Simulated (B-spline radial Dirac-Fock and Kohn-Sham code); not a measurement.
**Fr⁶¹⁺: scattering cross sections and density moments**

System: Fr⁶¹⁺ in the configuration [Ar] 3d8.

The computed values come from a radial atomic solver: Dirac-Fock orbitals of the configuration average with a finite nucleus.

| Property | Result |
| --- | --- |
| Sum of ⟨r⟩ | 2.869 bohr |
| Sum of ⟨r²⟩ | 0.4443 bohr² |
| Sum of ⟨1/r⟩ | 564.01 per bohr |
| Langevin diamagnetic susceptibility | -0.352 × 10⁻⁶ cm³/mol |
| Lamb shielding (α²/3)Σ⟨1/r⟩ | 10010 ppm |

Coherent scattering is the Thomson cross section weighted by f₀², without anomalous dispersion; incoherent scattering is Klein-Nishina weighted by S. The Lamb formula is the non-relativistic shielding expression. Electron correlation is left out. A dash stands where the photon energy is too low for the impulse approximation behind that column.

```
hν (keV)  coherent (b)  incoherent (b)  incoherent per electron (b)
       1         449.3               –                            –
       2         448.2               –                            –
       5         440.6               –                            –
  8.0478         426.9               –                            –
      10         415.2               –                            –
 17.4793         357.0               –                            –
     100         53.33           7.886                        0.303
     200         17.07           8.430                        0.324
```
